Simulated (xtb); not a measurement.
C$_{4}$H$_{12}$Al$_{2}$Br$_{2}$, singlet, geometry from GFN2-xTB (such geometries of metal compounds can be far from the true shape). Base run: GFN0-xTB (xtb).

Here is a job for xtb.
```
$ xtb mol.xyz --gfn 0 --json

# file mol.xyz
20

Al     1.73822706    -0.03119303    -0.00916176
Al    -1.73928670     0.03125345     0.01582150
Br     0.03181341     1.79302517    -0.00486025
C      2.37860907    -0.04005405     1.86693358
H      2.96615857    -0.93392873     2.10602438
H      1.56381633    -0.00661354     2.60489542
H      3.02531092     0.81564970     2.09249500
C      2.37205099    -0.04734998    -1.88715882
H      2.95717770    -0.94354009    -2.12376564
H      3.01913114     0.80609106    -2.11968892
H      1.55429327    -0.01658437    -2.62191735
Br    -0.03215071    -1.79288921    -0.00504501
C     -2.35049493     0.03627988     1.90171387
H     -2.97321386    -0.83321561     2.14193720
H     -2.95442259     0.91741663     2.14677578
H     -1.52283882     0.02519247     2.62598453
C     -2.39800678     0.05055823    -1.85363525
H     -3.06046172    -0.79360274    -2.07622148
H     -1.58981362     0.00602273    -2.59827157
H     -2.97250685     0.95496401    -2.08526019
```

Each row names what was changed in the base input (with any setting that the change needs).

```csv
change,ΔE vs base (mEh),HOMO-LUMO gap (eV)
base,0.000,4.70
etemp = 5000,-0.649,4.70
etemp = 1000,0.000,4.70
file = coord,0.000,4.70
acc = 30,0.000,4.70
```
